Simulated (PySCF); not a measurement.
Order these species by their calculated properties.

Species are written as SMILES; each is one conformer at its optimised geometry, gas phase, non-relativistic unless stated. Electronic properties by PySCF.

The conformers computed, where there is a choice (atom-mapped SMILES and torsion angles):
- `[CH3:1]/[N:2]=[CH:3]/[C:4]1=[CH:5][GeH2:6][CH:7]=[CH:8]1`: N2–C3–C4–C5 0°
- `[CH3:1][SiH2:2]/[CH:3]=[CH:4]/[SiH3:5]`: C1–Si2–C3–C4 1°
- `[CH2:1]=[CH:2][S:3][SiH3:4]`: C1–C2–S3–Si4 0°
- `[OH:1][SiH2:2][SiH:3]([SiH3:4])[SiH3:5]`: O1–Si2–Si3–Si4 -144°, H–O1–Si2–Si3 174°

The conformers of `CC(=S)[Si@H]1CC[SiH2]O1` aren't listed.

Question: Rank by smallest rotational constant, lowest first (PBE0-D3(BJ)/def2-SVP).
A. `C[SiH]1C[SiH2]C1`
B. `[SiH3][SiH]([SiH2]O)[SiH3]`
C. `[NH3+][GaH3-]`
D. `[CH]1[GeH2][CH]=C(C=1)/C=N/C`
E. `C[SiH2]/C=C/[SiH3]`
F. `[SiH3]SC=C`

Answer: D (0.565 GHz), B (0.828 GHz), E (1.008 GHz), A (1.895 GHz), F (2.294 GHz), C (6.839 GHz).

Q: Give the two extremes of that set in cm⁻¹.

A: `C/N=C/C1=[CH][GeH2][CH]=C1`: 0.0188 cm⁻¹; `[NH3+][GaH3-]`: 0.2281 cm⁻¹.

Question: Rank by HOMO energy, lowest first (CAM-B3LYP/def2-SVPD at PBE0-D3(BJ)/def2-SVP geometries).
A. `CC(=S)[Si@H]1CC[SiH2]O1`
B. `C[SiH]1C[SiH2]C1`
C. `C=CS[SiH3]`
D. `C[SiH2]/C=C/[SiH3]`

Answer: D (-9.19 eV), B (-8.77 eV), C (-7.95 eV), A (-7.78 eV).

Q: By how much do the two ends of that ranking differ?

A: By 1.41 eV, between `CC(=S)[Si@H]1CC[SiH2]O1` and `C[SiH2]/C=C/[SiH3]`.

Question: Rank by static isotropic polarisability, lowest first (CAM-B3LYP/def2-SVPD at PBE0-D3(BJ)/def2-SVP geometries).
A. `C[SiH2]/C=C/[SiH3]`
B. `C=CS[SiH3]`
C. `C[SiH]1C[SiH2]C1`
D. `CC(=S)[Si@H]1CC[SiH2]O1`

Answer: B (74.2 au), C (87.3 au), A (94.9 au), D (118.8 au).

Question: Rank by HOMO–LUMO gap, highest first (CAM-B3LYP/def2-SVPD at PBE0-D3(BJ)/def2-SVP geometries).
A. `C(/[SiH2]C)=C\[SiH3]`
B. `CC(=S)[Si@H]1CC[SiH2]O1`
C. `C[SiH]1C[SiH2]C1`
D. `C(S[SiH3])=C`

Answer: C (9.93 eV), A (9.46 eV), D (8.77 eV), B (6.41 eV).

Q: Give the two extremes of that set in kcal/mol.

A: `CC(=S)[Si@H]1CC[SiH2]O1`: 148 kcal/mol; `C[SiH]1C[SiH2]C1`: 229 kcal/mol.

Question: Rank by lowest triplet excitation (Tamm–Dancoff), lowest first (TDA CAM-B3LYP/def2-SVPD at PBE0-D3(BJ)/def2-SVP geometries).
A. `C=CS[SiH3]`
B. `C[SiH2]/C=C/[SiH3]`
C. `CC(=S)[Si@H]1CC[SiH2]O1`
D. `C[SiH]1C[SiH2]C1`

Answer: C (1.70 eV), A (3.90 eV), B (4.04 eV), D (6.42 eV).

Q: By how much do the two ends of that ranking differ?

A: By 4.72 eV, between `C[SiH]1C[SiH2]C1` and `CC(=S)[Si@H]1CC[SiH2]O1`.

Question: Rank by vertical ionisation energy, highest first (ΔSCF CAM-B3LYP/def2-SVPD at PBE0-D3(BJ)/def2-SVP geometries).
A. `C[SiH]1C[SiH2]C1`
B. `C=CS[SiH3]`
C. `CC(=S)[Si@H]1CC[SiH2]O1`
D. `[SiH3]/C=C/[SiH2]C`

Answer: D (9.88 eV), A (9.46 eV), B (8.76 eV), C (8.48 eV).

Wall times: PBE0-D3(BJ)/def2-SVP geometry optimisation (6 runs, 8 to 17 atoms), 6.5 s to 2.2 min each; TDDFT CAM-B3LYP/def2-SVPD (4 runs, 10 to 18 atoms), 37 s to 4.4 min each. They ran on one thread of Arm Neoverse V1 or Arm Neoverse V2 (where recorded). This isn't a like-for-like benchmark. Some hosts were shared with other jobs, which can slow a run.
